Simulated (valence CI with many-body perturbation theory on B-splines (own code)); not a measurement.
**Fl107+: E2, M1, M2 decay**

Computed by configuration interaction combined with many-body perturbation theory (CI+MBPT): five valence electrons over a frozen Dirac-Fock core [He], radial functions for each j: 11 s, 11 p, 10 d, 8 f, 5 g, 2 h, with the one-electron correlation potential Σ1, the two-electron term Σ2, the three-electron term Σ3, Breit, model QED; selected CI, second order for the rest, scaled by the run's own slope (own B-spline code, finite nucleus).

No measured spectrum was set against this ion. As an estimate, large intervals hold to a few tenths of a per cent, small ones and those within an open d or f shell to about a per cent. Among the levels kept, up to 5100 cm⁻¹ of a level comes from second order outside the variational space, and about a tenth of that is noise between levels of different J, which matters for small intervals. The start configuration was taken from a lighter ion of the sequence.

Lines 1 to 50 of 106 in falling wavelength, among levels below 313010 × 10³ cm⁻¹, chosen from the decays that carry over 1 % of a level's rate. Wavelengths and rates use the calculated energies. Electric multipoles are in the length gauge, E1 and E2 with the static RPA response of the core. Weak lines are less certain than strong ones. Lines between different terms over intervals too small for the method are left out, as are lines whose strength nearly cancels. The highest levels of a list are the least certain.

Levels are named by their leading jj configuration (3d3/2^4 stands for four electrons in 3d with j = 3/2), which in mixed levels can hold well under half, so a name can repeat and another be missing. Letters in brackets count levels of one name in rising energy.

| λ vac (Å) | Upper | Lower | Type | A (s⁻¹) | Branch % |
| --- | --- | --- | --- | --- | --- |
| 2.657 | (2s 2p1/2^2 2p3/2 3d5/2) J=9/2 | (2s 2p1/2^2 2p3/2 3s) J=5/2 | E2 | 1.66e+11 | 3.1 |
| 2.651 | (2s^2 2p1/2 2p3/2 3d5/2) J=9/2 | (2s^2 2p1/2 2p3/2 3s) J=5/2 | E2 | 1.68e+11 | 2.6 |
| 2.218 | (2s^2 2p1/2^2 6h11/2) J=11/2 | (2s^2 2p1/2^2 4f7/2) J=7/2 | E2 | 4.67e+12 | 2.0 |
| 2.171 | (2s^2 2p1/2^2 6h9/2) J=9/2 | (2s^2 2p1/2^2 4f5/2) J=5/2 | E2 | 4.46e+12 | 1.9 |
| 1.068 | (2s^2 2p1/2^2 5g9/2) J=9/2 | (2s^2 2p1/2^2 3d5/2) J=5/2 | E2 | 1.73e+13 | 2.9 |
| 1.016 | (2s^2 2p1/2^2 4d3/2) J=3/2 | (2s^2 2p1/2^2 3s) J=1/2 | E2 | 1.23e+13 | 1.0 |
| 1.010 | (2s^2 2p1/2^2 5g7/2) J=7/2 | (2s^2 2p1/2^2 3d3/2) J=3/2 | E2 | 1.63e+13 | 2.6 |
| 1.006 | (2s^2 2p1/2 2p3/2^2) J=3/2 | (2s^2 2p1/2^2 2p3/2) J=3/2 | M1 | 1.39e+13 | 98.7 |
| 1.006 | (2s^2 2p1/2 2p3/2^2) J=3/2 | (2s^2 2p1/2^2 2p3/2) J=3/2 | E2 | 1.88e+11 | 1.3 |
| 1.005 | (2s^2 2p1/2 2p3/2^2) J=5/2 | (2s^2 2p1/2^2 2p3/2) J=3/2 | M1 | 2.30e+12 | 78.0 |
| 1.005 | (2s^2 2p1/2 2p3/2^2) J=5/2 | (2s^2 2p1/2^2 2p3/2) J=3/2 | E2 | 6.49e+11 | 22.0 |
| 1.005 | (2s^2 2p1/2^2 4f5/2) J=5/2 | (2s^2 2p1/2^2 3p1/2) J=1/2 | E2 | 2.36e+13 | 1.2 |
| 1.002 | (2s^2 2p1/2 2p3/2 3p3/2) J=5/2 [a] | (2s^2 2p1/2^2 3p3/2) J=3/2 | M1 | 8.58e+12 | 3.9 |
| 1.002 | (2s^2 2p1/2 2p3/2 3p1/2) J=1/2 | (2s^2 2p1/2^2 3p1/2) J=1/2 | M1 | 9.36e+12 | 27.7 |
| 1.002 | (2s^2 2p1/2 2p3/2 3p3/2) J=1/2 [a] | (2s^2 2p1/2^2 3p3/2) J=3/2 | M1 | 6.32e+12 | 2.9 |
| 1.002 | (2s^2 2p1/2 2p3/2 3p1/2) J=3/2 [a] | (2s^2 2p1/2^2 3p1/2) J=1/2 | M1 | 6.14e+12 | 18.6 |
| 1.002 | (2s^2 2p1/2 2p3/2 3p3/2) J=3/2 [a] | (2s^2 2p1/2^2 3p3/2) J=3/2 | M1 | 3.14e+12 | 1.4 |
| 1.001 | (2s^2 2p1/2 2p3/2 3p1/2) J=5/2 | (2s^2 2p1/2^2 3p1/2) J=1/2 | E2 | 1.48e+12 | 2.3 |
| 1.001 | (2s^2 2p1/2 2p3/2 3d5/2) J=7/2 [a] | (2s^2 2p1/2^2 3d5/2) J=5/2 | M1 | 8.27e+12 | 13.9 |
| 1.001 | (2s^2 2p1/2 2p3/2 3d5/2) J=9/2 | (2s^2 2p1/2^2 3d5/2) J=5/2 | E2 | 3.71e+11 | 5.6 |
| 0.9981 | (2s^2 2p3/2^3) J=3/2 | (2s^2 2p1/2 2p3/2^2) J=1/2 | M1 | 3.51e+12 | 8.0 |
| 0.9972 | (2s^2 2p1/2 2p3/2 3p3/2) J=3/2 [b] | (2s^2 2p1/2^2 3p3/2) J=3/2 | M1 | 6.29e+12 | 2.9 |
| 0.9951 | (2s^2 2p1/2 2p3/2^2) J=1/2 | (2s^2 2p1/2^2 2p3/2) J=3/2 | M1 | 7.09e+12 | 93.6 |
| 0.9951 | (2s^2 2p1/2 2p3/2^2) J=1/2 | (2s^2 2p1/2^2 2p3/2) J=3/2 | E2 | 4.86e+11 | 6.4 |
| 0.9929 | (2s^2 2p1/2 2p3/2 3p3/2) J=1/2 [b] | (2s^2 2p1/2^2 3p3/2) J=3/2 | M1 | 3.11e+12 | 1.2 |
| 0.9911 | (2s^2 2p1/2 2p3/2 3p1/2) J=3/2 [b] | (2s^2 2p1/2^2 3p1/2) J=1/2 | M1 | 3.10e+12 | 3.7 |
| 0.9886 | (2s^2 2p3/2^3) J=3/2 | (2s^2 2p1/2 2p3/2^2) J=5/2 | M1 | 3.62e+12 | 8.2 |
| 0.9886 | (2s^2 2p3/2^3) J=3/2 | (2s^2 2p1/2 2p3/2^2) J=5/2 | E2 | 1.04e+12 | 2.4 |
| 0.9878 | (2s^2 2p3/2^3) J=3/2 | (2s^2 2p1/2 2p3/2^2) J=3/2 | M1 | 1.43e+13 | 32.5 |
| 0.9608 | (2s 2p1/2^2 2p3/2 3d5/2) J=9/2 | (2s^2 2p1/2^2 3d5/2) J=5/2 | M2 | 1.04e+11 | 2.0 |
| 0.9149 | (2s^2 2p1/2^2 6g9/2) J=9/2 | (2s^2 2p1/2^2 3d5/2) J=5/2 | E2 | 1.27e+13 | 3.6 |
| 0.8708 | (2s^2 2p1/2^2 6g7/2) J=7/2 | (2s^2 2p1/2^2 3d3/2) J=3/2 | E2 | 1.22e+13 | 3.4 |
| 0.6321 | (2s^2 2p1/2 2p3/2 3p1/2) J=1/2 | (2s^2 2p1/2 2p3/2^2) J=1/2 | M1 | 2.06e+12 | 6.1 |
| 0.6321 | (2s^2 2p1/2 2p3/2 3p1/2) J=3/2 [a] | (2s^2 2p1/2 2p3/2^2) J=1/2 | E2 | 2.36e+12 | 7.1 |
| 0.6321 | (2s^2 2p1/2 2p3/2 3p1/2) J=3/2 [a] | (2s^2 2p1/2 2p3/2^2) J=1/2 | M1 | 1.22e+12 | 3.7 |
| 0.6320 | (2s^2 2p1/2 2p3/2 3p1/2) J=5/2 | (2s^2 2p1/2 2p3/2^2) J=1/2 | E2 | 5.66e+12 | 8.8 |
| 0.6295 | (2s^2 2p1/2^2 3p1/2) J=1/2 | (2s^2 2p1/2^2 2p3/2) J=3/2 | E2 | 2.94e+13 | 82.5 |
| 0.6295 | (2s^2 2p1/2^2 3p1/2) J=1/2 | (2s^2 2p1/2^2 2p3/2) J=3/2 | M1 | 6.17e+12 | 17.3 |
| 0.6283 | (2s^2 2p1/2 2p3/2 3p1/2) J=1/2 | (2s^2 2p1/2 2p3/2^2) J=5/2 | E2 | 5.94e+12 | 17.6 |
| 0.6283 | (2s^2 2p1/2 2p3/2 3p1/2) J=3/2 [a] | (2s^2 2p1/2 2p3/2^2) J=5/2 | M1 | 4.10e+12 | 12.4 |
| 0.6283 | (2s^2 2p1/2 2p3/2 3p1/2) J=3/2 [a] | (2s^2 2p1/2 2p3/2^2) J=5/2 | E2 | 7.73e+11 | 2.3 |
| 0.6282 | (2s^2 2p1/2 2p3/2 3p1/2) J=5/2 | (2s^2 2p1/2 2p3/2^2) J=5/2 | E2 | 1.63e+13 | 25.3 |
| 0.6282 | (2s^2 2p1/2 2p3/2 3p1/2) J=5/2 | (2s^2 2p1/2 2p3/2^2) J=5/2 | M1 | 2.89e+12 | 4.5 |
| 0.6280 | (2s^2 2p1/2 2p3/2 3p1/2) J=1/2 | (2s^2 2p1/2 2p3/2^2) J=3/2 | E2 | 8.92e+12 | 26.4 |
| 0.6280 | (2s^2 2p1/2 2p3/2 3p1/2) J=1/2 | (2s^2 2p1/2 2p3/2^2) J=3/2 | M1 | 5.25e+12 | 15.6 |
| 0.6280 | (2s^2 2p1/2 2p3/2 3p1/2) J=3/2 [a] | (2s^2 2p1/2 2p3/2^2) J=3/2 | E2 | 1.65e+13 | 50.0 |
| 0.6279 | (2s^2 2p1/2 2p3/2 3p1/2) J=5/2 | (2s^2 2p1/2 2p3/2^2) J=3/2 | E2 | 4.08e+12 | 6.3 |
| 0.6279 | (2s^2 2p1/2 2p3/2 3p1/2) J=3/2 [b] | (2s^2 2p1/2 2p3/2^2) J=1/2 | E2 | 3.37e+12 | 4.0 |
| 0.6241 | (2s^2 2p1/2 2p3/2 3p1/2) J=3/2 [b] | (2s^2 2p1/2 2p3/2^2) J=5/2 | E2 | 1.58e+13 | 18.7 |
| 0.6241 | (2s^2 2p1/2 2p3/2 3p1/2) J=3/2 [b] | (2s^2 2p1/2 2p3/2^2) J=5/2 | M1 | 8.86e+11 | 1.0 |

A run of the calculation behind this took 74 s (wall time) on one thread of Arm Neoverse V1. The host was shared with other jobs.
